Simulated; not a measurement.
Reactions of `C#C[SeH]`.

Calculated with an electronic-structure code (gas phase, PBE0-D4/def2-TZVP geometries, no zero-point term in ΔE). CCSD(T)/CBS adds triple-zeta CCSD(T) − MP2 to the extrapolated MP2 energy (def2 sets, frozen cores). This one scheme is used for every species. For Se outer-core shells are correlated without core-valence functions, which leaves a few kJ/mol of doubt a bond. Scalar relativity is left out up to krypton. Each species was taken in one conformer, which may not be the lowest.

```json
{"reaction": "`C#C[SeH]` + `CO[SiH2]F` → `CO[SiH](F)[SeH]` + acetylene", "CCSD/CBS(def2) (kcal/mol)": "-26.2", "CCSD(T)/CBS(def2) (kcal/mol)": "-26.1"}
{"reaction": "`C#C[SeH]` + `CC=N` → `CC(=N)[SeH]` + acetylene", "CCSD/CBS(def2) (kcal/mol)": "-5.2", "CCSD(T)/CBS(def2) (kcal/mol)": "-5.9"}
{"reaction": "`C#C[SeH]` + `B1O[SiH2]1` → `[SeH][SiH]1BO1` + acetylene", "CCSD/CBS(def2) (kcal/mol)": "-27.7", "CCSD(T)/CBS(def2) (kcal/mol)": "-27.6"}
{"reaction": "`C#C[SeH]` + `OPO` → `OP(O)[SeH]` + acetylene", "CCSD/CBS(def2) (kcal/mol)": "-16.6", "CCSD(T)/CBS(def2) (kcal/mol)": "-17.1"}
{"reaction": "`C#C[SeH]` + `BCl` → `ClB[SeH]` + acetylene", "CCSD/CBS(def2) (kcal/mol)": "-29.1", "CCSD(T)/CBS(def2) (kcal/mol)": "-29.4"}
{"reaction": "`C#C[SeH]` + `CN[SiH2]F` → `C#CN(C)[SiH2]F` + H₂Se", "CCSD/CBS(def2) (kcal/mol)": "1.7", "CCSD(T)/CBS(def2) (kcal/mol)": "1.8"}
{"reaction": "`C#C[SeH]` + `CBO` → `CB(O)[SeH]` + acetylene", "CCSD/CBS(def2) (kcal/mol)": "-25.8", "CCSD(T)/CBS(def2) (kcal/mol)": "-25.9"}
{"reaction": "`C#C[SeH]` + CH₃NH₂ → `C#CNC` + H₂Se", "CCSD/CBS(def2) (kcal/mol)": "0.9", "CCSD(T)/CBS(def2) (kcal/mol)": "1.3"}
```

Largest T1 diagnostic: 0.017, for `B1O[SiH2]1`.

Wall times of runs on species here (3 to 12 atoms): PBE0-D4/def2-TZVP relaxation (19 runs), 2.4 to 93 s each; PBE0-D4/def2-TZVP vibrational analysis (18 runs), 3.1 s to 3.2 min each. They ran on 2 to 4 threads of various AMD EPYC, Arm Neoverse and Intel Xeon processors (where recorded). Some hosts were shared with other jobs. The program was a development build.
